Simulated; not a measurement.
Reactions of CH6AlFSSi (`C[S][Al]([F])[SiH3]`).

Isolated molecules relaxed with PBE0-D4/def2-TZVP; ΔE leaves out vibrations. CCSD(T)/CBS adds triple-zeta CCSD(T) − MP2 to the extrapolated MP2 energy (def2 sets, frozen cores). This one scheme is used for every species, atoms too. Functionals use def2-TZVPP. Open shells (•) are unrestricted, without spin–orbit coupling. Spin–orbit coupling would lower the free atoms: a little for Al, C, F, S, Si. def2 core potentials past Kr. Bonds to Hf, Sn are less sure, by a few kJ/mol each and by 10 to 20 or more in all where they break to atoms, as the def2 sets lack core-valence functions. Each species was taken in one conformer, which may not be the lowest. Close contacts that the SMILES don't draw, and that count in the energies: H···Hf 2.72 Å in `C[S][Hf]([Cl])([S]C)[S]C`; H···Hf 2.72 Å in `C[S][Hf]([S]C)([S]C)[S]C`.

```json
{"reaction": "`C[S][Al]([F])[SiH3]` → `[CH3][Al]([F])[S][SiH3]`", "r2SCAN-D4 (kcal/mol)": "-29.0", "PBE0-D4 (kcal/mol)": "-26.8", "PBE-D4 (kcal/mol)": "-25.2", "ωB97X-V (kcal/mol)": "-28.1"}
{"reaction": "`C[S][Al]([F])[SiH3]` + `N[Si]1(O)CC1` → `C[S][Al]([NH2])[F]` + `O[Si]1([SiH3])CC1`", "r2SCAN-D4 (kcal/mol)": "-7.0", "PBE0-D4 (kcal/mol)": "-5.8", "PBE-D4 (kcal/mol)": "-5.9", "ωB97X-V (kcal/mol)": "-6.3"}
{"reaction": "`C[S][Al]([F])[SiH3]` + HCl → `[F][Al]([SiH3])[Cl]` + CH₃SH", "r2SCAN-D4 (kcal/mol)": "-13.4", "PBE0-D4 (kcal/mol)": "-12.6", "PBE-D4 (kcal/mol)": "-11.7", "ωB97X-V (kcal/mol)": "-14.3"}
{"reaction": "`C[S][Al]([F])[SiH3]` → Al• + C• + F• + 6 H• + S• + Si•", "r2SCAN-D4 (kcal/mol)": "889.2", "PBE0-D4 (kcal/mol)": "880.4", "PBE-D4 (kcal/mol)": "890.3", "ωB97X-V (kcal/mol)": "891.0"}
{"reaction": "`C[S][Al]([F])[SiH3]` + HCl → `C[S][Al]([F])[Cl]` + SiH₄", "r2SCAN-D4 (kcal/mol)": "-36.3", "PBE0-D4 (kcal/mol)": "-33.2", "PBE-D4 (kcal/mol)": "-31.4", "ωB97X-V (kcal/mol)": "-36.1"}
{"reaction": "`C[S][Al]([F])[SiH3]` + `C[S][Hf]([Cl])([S]C)[S]C` → `[F][Al]([SiH3])[Cl]` + `C[S][Hf]([S]C)([S]C)[S]C`", "r2SCAN-D4 (kcal/mol)": "6.7", "PBE0-D4 (kcal/mol)": "6.7", "PBE-D4 (kcal/mol)": "6.4", "ωB97X-V (kcal/mol)": "6.8"}
{"reaction": "`C[S][Al]([F])[SiH3]` + `[Cl][SnH2][Cl]` → `[SiH3][SnH]([Cl])[Cl]` + `C[S][AlH][F]`", "r2SCAN-D4 (kcal/mol)": "-6.1", "PBE0-D4 (kcal/mol)": "-5.5", "PBE-D4 (kcal/mol)": "-5.4", "ωB97X-V (kcal/mol)": "-6.0"}
{"reaction": "`C[S][Al]([F])[SiH3]` + `C[SiH2][SiH](F)[SiH3]` → `C[SiH2][Al]([F])[SiH3]` + `CS[SiH](F)[SiH3]`", "r2SCAN-D4 (kcal/mol)": "10.0", "PBE0-D4 (kcal/mol)": "9.3", "PBE-D4 (kcal/mol)": "8.9", "ωB97X-V (kcal/mol)": "9.4"}
{"reaction": "`C[S][Al]([F])[SiH3]` + `[F][Sn]([Cl])([Cl])[Cl]` → `C[S][Al]([F])[Cl]` + `[F][Sn]([SiH3])([Cl])[Cl]`", "r2SCAN-D4 (kcal/mol)": "-29.4", "PBE0-D4 (kcal/mol)": "-27.9", "PBE-D4 (kcal/mol)": "-27.0", "ωB97X-V (kcal/mol)": "-28.4"}
{"reaction": "`C[S][Al]([F])[SiH3]` + H₂S → `[F][Al]([SiH3])[SH]` + CH₃SH", "r2SCAN-D4 (kcal/mol)": "-1.8", "PBE0-D4 (kcal/mol)": "-1.7", "PBE-D4 (kcal/mol)": "-1.4", "ωB97X-V (kcal/mol)": "-2.1"}
```

**Question.** Give the CCSD(T)/CBS values in the same order. (Estimate.)

**Answer.** Computed: -29.0, -6.5, -13.4, 888.6, -36.1, 5.9, -7.0, 9.8, -29.0, -1.6 kcal/mol.

Largest T1 diagnostic: 0.018, for Al•.

Wall-clock times of runs on species here (2 to 21 atoms): PBE-D4/def2-TZVPP single point (22 runs), 0.2 to 6 s each on 2 to 4 threads, plus one NVIDIA H100 GPU for 3 of the runs; PBE0-D4/def2-TZVPP single point (22 runs), 0.2 to 15 s each on 2 to 4 threads, plus one NVIDIA H100 GPU for 3 of the runs; r2SCAN-D4/def2-TZVPP single point (22 runs), 0.45 to 10 s each on 2 to 4 threads, plus one NVIDIA H100 GPU for 3 of the runs; PBE0-D4/def2-TZVP relaxation (22 runs), 0.6 s to 4.9 min each on 2 to 4 threads, plus one NVIDIA H100 GPU for 3 of the runs; CCSD(T)/def2-TZVPP single point (22 runs), 0.25 s to 4.3 min each on 2 to 4 threads, plus one NVIDIA H100 GPU for 4 of the runs; PBE0-D4/def2-TZVP vibrational analysis (13 runs), 1.5 s to 2.6 min each on 2 to 4 threads. They ran on various AMD EPYC, Arm Neoverse and Intel Xeon processors (where recorded). Some hosts and some GPUs were shared, so the times are rough. The program was a development build.
